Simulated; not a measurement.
Input file for Ga(H)(OH)2(PH3) (GaH₆O₂P), SMILES P.[OH][GaH][OH] (of its parts, which are bonded in the computed structure), neutral, multiplicity 1, PBE0-D3(BJ)/def2-SVP.

Input:
```yaml
crystal:
  periodic: [false, false, false]
  atoms:
    - {symbol: Ga, position_ang: [0.42603684, 0.60010592, 0.20923869]}
    - {symbol: H, position_ang: [1.97504694, 0.71989841, -0.00836504]}
    - {symbol: O, position_ang: [-0.42174875, 0.64358642, 1.82003255]}
    - {symbol: H, position_ang: [0.20981470, 0.64145038, 2.56135008]}
    - {symbol: O, position_ang: [-0.72457498, 1.04759757, -1.14114870]}
    - {symbol: H, position_ang: [-1.60292310, 1.23974213, -0.76231552]}
    - {symbol: P, position_ang: [-0.20007732, -1.84417093, -0.69893393]}
    - {symbol: H, position_ang: [-0.08354747, -1.88041149, -2.12304270]}
    - {symbol: H, position_ang: [-1.62369225, -1.95596385, -0.63695089]}
    - {symbol: H, position_ang: [0.08990866, -3.23490696, -0.46413685]}
basis:
  gaussian:
    orbitals: def2-SVP
hamiltonian:
  xc: pbe0
  dispersion: d3bj
relax: {f_tol: 0.002, max_steps: 200}
```

It prints:

```
WARN dft: RAYON_NUM_THREADS=1 ignored (pool sized by the plan → 1); use --threads N
Functional definition: PBE0
integrals: 0.06 GiB planned
1118 factors; integrals over basis functions are off by at most 3.0e-4 eV
mean field: 0.52 GiB planned
mean field evaluation 1: about -65822.9332 eV, gradient 7.2e1 eV
mean field evaluation 2: about -65789.6545 eV, gradient 1.4e2 eV
mean field evaluation 4: about -65831.9826 eV, gradient 5.1e0 eV
mean field evaluation 8: about -65832.0356 eV, gradient 1.3e-1 eV
mean field -65832.03561447 eV, -2419.2826862753 hartree, gradient 5.6e-5 eV, S^2 0.000000; 0 other end points of the search recorded, 0 dependent functions left out
the calculation of the forces begins
reference -65832.03564553 eV, -2419.2826874167 hartree; 34, 34 occupied and 74, 74 virtual orbitals, 1118 factors
relax step   1: F+E_penalty+E_count = -65832.20430116 eV  Δ(F+E_penalty+E_count) = +0.000e0 eV  max|allowed force component| = 6.544e-1 eV/Å  Δτ_max = 0.0000 Å  (25 SCF iters, accepted)
these checks for a lower state are left out or cut short: starts, cluster_reference, orbital_swaps, neighbouring_geometries, increment
integrals: 0.06 GiB planned
1118 factors; integrals over basis functions are off by at most 3.0e-4 eV
mean field: 0.52 GiB planned
mean field evaluation 16: about -65832.0450 eV, gradient 2.2e0 eV
mean field -65832.05732049 eV, -2419.2834839570 hartree, gradient 5.6e-5 eV, S^2 0.000000; 0 other end points of the search recorded, 0 dependent functions left out
the calculation of the forces begins
reference -65832.05735153 eV, -2419.2834850975 hartree; 34, 34 occupied and 74, 74 virtual orbitals, 1118 factors
relax step   2: F+E_penalty+E_count = -65832.22704202 eV  Δ(F+E_penalty+E_count) = -2.274e-2 eV  max|allowed force component| = 2.585e-1 eV/Å  Δτ_max = 0.0364 Å  (25 SCF iters, accepted)
these checks for a lower state are left out or cut short: starts, cluster_reference, orbital_swaps, neighbouring_geometries, increment
integrals: 0.06 GiB planned
1118 factors; integrals over basis functions are off by at most 3.2e-4 eV
mean field: 0.52 GiB planned
mean field -65832.06143885 eV, -2419.2836353038 hartree, gradient 5.7e-5 eV, S^2 0.000000; 0 other end points of the search recorded, 0 dependent functions left out
the calculation of the forces begins
reference -65832.06146993 eV, -2419.2836364461 hartree; 34, 34 occupied and 74, 74 virtual orbitals, 1118 factors
relax step   3: F+E_penalty+E_count = -65832.23116286 eV  Δ(F+E_penalty+E_count) = -4.121e-3 eV  max|allowed force component| = 6.082e-2 eV/Å  Δτ_max = 0.0318 Å  (25 SCF iters, accepted)
these checks for a lower state are left out or cut short: starts, cluster_reference, orbital_swaps, neighbouring_geometries, increment
integrals: 0.06 GiB planned
1118 factors; integrals over basis functions are off by at most 3.2e-4 eV
mean field: 0.52 GiB planned
mean field -65832.06163604 eV, -2419.2836425503 hartree, gradient 5.5e-5 eV, S^2 0.000000; 0 other end points of the search recorded, 0 dependent functions left out
the calculation of the forces begins
reference -65832.06166709 eV, -2419.2836436913 hartree; 34, 34 occupied and 74, 74 virtual orbitals, 1118 factors
relax step   4: F+E_penalty+E_count = -65832.23178157 eV  Δ(F+E_penalty+E_count) = -6.187e-4 eV  max|allowed force component| = 5.702e-2 eV/Å  Δτ_max = 0.0376 Å  (25 SCF iters, accepted)
these checks for a lower state are left out or cut short: starts, cluster_reference, orbital_swaps, neighbouring_geometries, increment
integrals: 0.06 GiB planned
1118 factors; integrals over basis functions are off by at most 3.2e-4 eV
mean field: 0.52 GiB planned
mean field evaluation 32: about -65832.0620 eV, gradient 2.7e-3 eV
mean field -65832.06296137 eV, -2419.2836912555 hartree, gradient 5.7e-5 eV, S^2 0.000000; 0 other end points of the search recorded, 0 dependent functions left out
the calculation of the forces begins
reference -65832.06299242 eV, -2419.2836923964 hartree; 34, 34 occupied and 74, 74 virtual orbitals, 1118 factors
relax step   5: F+E_penalty+E_count = -65832.23278403 eV  Δ(F+E_penalty+E_count) = -1.002e-3 eV  max|allowed force component| = 2.048e-2 eV/Å  Δτ_max = 0.0184 Å  (24 SCF iters, accepted)
these checks for a lower state are left out or cut short: starts, cluster_reference, orbital_swaps, neighbouring_geometries, increment
integrals: 0.06 GiB planned
1118 factors; integrals over basis functions are off by at most 3.2e-4 eV
mean field: 0.52 GiB planned
mean field -65832.06356016 eV, -2419.2837132603 hartree, gradient 5.6e-5 eV, S^2 0.000000; 0 other end points of the search recorded, 0 dependent functions left out
the calculation of the forces begins
reference -65832.06359122 eV, -2419.2837144021 hartree; 34, 34 occupied and 74, 74 virtual orbitals, 1118 factors
relax step   6: F+E_penalty+E_count = -65832.23295908 eV  Δ(F+E_penalty+E_count) = -1.751e-4 eV  max|allowed force component| = 1.315e-2 eV/Å  Δτ_max = 0.0234 Å  (25 SCF iters, accepted)
these checks for a lower state are left out or cut short: starts, cluster_reference, orbital_swaps, neighbouring_geometries, increment
integrals: 0.06 GiB planned
1118 factors; integrals over basis functions are off by at most 3.2e-4 eV
mean field: 0.52 GiB planned
mean field -65832.06362957 eV, -2419.2837158112 hartree, gradient 1.3e-5 eV, S^2 0.000000; 0 other end points of the search recorded, 0 dependent functions left out
the calculation of the forces begins
reference -65832.06366064 eV, -2419.2837169531 hartree; 34, 34 occupied and 74, 74 virtual orbitals, 1118 factors
relax step   7: F+E_penalty+E_count = -65832.23302731 eV  Δ(F+E_penalty+E_count) = -6.823e-5 eV  max|allowed force component| = 4.622e-3 eV/Å  Δτ_max = 0.0054 Å  (23 SCF iters, accepted)
these checks for a lower state are left out or cut short: starts, cluster_reference, orbital_swaps, neighbouring_geometries, increment
integrals: 0.06 GiB planned
1118 factors; integrals over basis functions are off by at most 3.2e-4 eV
mean field: 0.52 GiB planned
mean field -65832.06364278 eV, -2419.2837162969 hartree, gradient 1.9e-5 eV, S^2 0.000000; 0 other end points of the search recorded, 0 dependent functions left out
the calculation of the forces begins
reference -65832.06367385 eV, -2419.2837174387 hartree; 34, 34 occupied and 74, 74 virtual orbitals, 1118 factors
relax step   8: F+E_penalty+E_count = -65832.23304215 eV  Δ(F+E_penalty+E_count) = -1.484e-5 eV  max|allowed force component| = 2.428e-3 eV/Å  Δτ_max = 0.0054 Å  (21 SCF iters, accepted)
these checks for a lower state are left out or cut short: starts, cluster_reference, orbital_swaps, neighbouring_geometries, increment
integrals: 0.06 GiB planned
1118 factors; integrals over basis functions are off by at most 3.2e-4 eV
mean field: 0.52 GiB planned
mean field -65832.06364804 eV, -2419.2837164900 hartree, gradient 6.7e-5 eV, S^2 0.000000; 0 other end points of the search recorded, 0 dependent functions left out
the calculation of the forces begins
reference -65832.06367911 eV, -2419.2837176319 hartree; 34, 34 occupied and 74, 74 virtual orbitals, 1118 factors
relax step   9: F+E_penalty+E_count = -65832.23304697 eV  Δ(F+E_penalty+E_count) = -4.822e-6 eV  max|allowed force component| = 2.600e-3 eV/Å  Δτ_max = 0.0032 Å  (19 SCF iters, accepted)
these checks for a lower state are left out or cut short: starts, cluster_reference, orbital_swaps, neighbouring_geometries, increment
integrals: 0.06 GiB planned
1118 factors; integrals over basis functions are off by at most 3.2e-4 eV
mean field: 0.52 GiB planned
mean field -65832.06364371 eV, -2419.2837163308 hartree, gradient 2.1e-5 eV, S^2 0.000000; 0 other end points of the search recorded, 0 dependent functions left out
the calculation of the forces begins
reference -65832.06367478 eV, -2419.2837174727 hartree; 34, 34 occupied and 74, 74 virtual orbitals, 1118 factors
relax step  10: F+E_penalty+E_count = -65832.23304891 eV  Δ(F+E_penalty+E_count) = -1.940e-6 eV  max|allowed force component| = 1.711e-3 eV/Å  Δτ_max = 0.0018 Å  (20 SCF iters, accepted)
integrals: 0.06 GiB planned
1118 factors; integrals over basis functions are off by at most 3.2e-4 eV
mean field: 0.52 GiB planned
mean field evaluation 64: about -65792.0674 eV, gradient 1.4e2 eV
mean field -65832.06364371 eV, -2419.2837163308 hartree, gradient 2.1e-5 eV, S^2 0.000000; 1 other end points of the search recorded, 0 dependent functions left out
the calculation of the forces begins
reference -65832.06367478 eV, -2419.2837174727 hartree; 34, 34 occupied and 74, 74 virtual orbitals, 1118 factors
Total energy: -65832.23307998 eV, -2419.2899429992 hartree
Atom 0 at     0.406408     0.580013     0.182167 Å, force    -0.000578     0.000575    -0.000704 eV/Å
Atom 1 at     1.949081     0.698319    -0.019873 Å, force     0.000457     0.000027     0.000251 eV/Å
Atom 2 at    -0.410382     0.586893     1.789217 Å, force    -0.000554    -0.000217    -0.000122 eV/Å
Atom 3 at     0.193672     0.588508     2.537201 Å, force     0.000329     0.000166     0.000837 eV/Å
Atom 4 at    -0.733080     1.089636    -1.127295 Å, force     0.001657    -0.000722    -0.001696 eV/Å
Atom 5 at    -1.588427     1.345486    -0.765877 Å, force    -0.001146     0.000367     0.001711 eV/Å
Atom 6 at    -0.213436    -1.833029    -0.706106 Å, force     0.000383    -0.001105     0.000467 eV/Å
Atom 7 at    -0.085294    -1.919177    -2.115018 Å, force    -0.000301    -0.000148    -0.000432 eV/Å
Atom 8 at    -1.620132    -1.985227    -0.626093 Å, force    -0.000309     0.000199    -0.000251 eV/Å
Atom 9 at     0.145833    -3.174494    -0.392595 Å, force     0.000062     0.000859    -0.000059 eV/Å
Dipole moment:     0.024959    -0.642293     0.043260 e Å
```

The calculation finished and met its thresholds.

Cost: roughly 50 core-seconds.
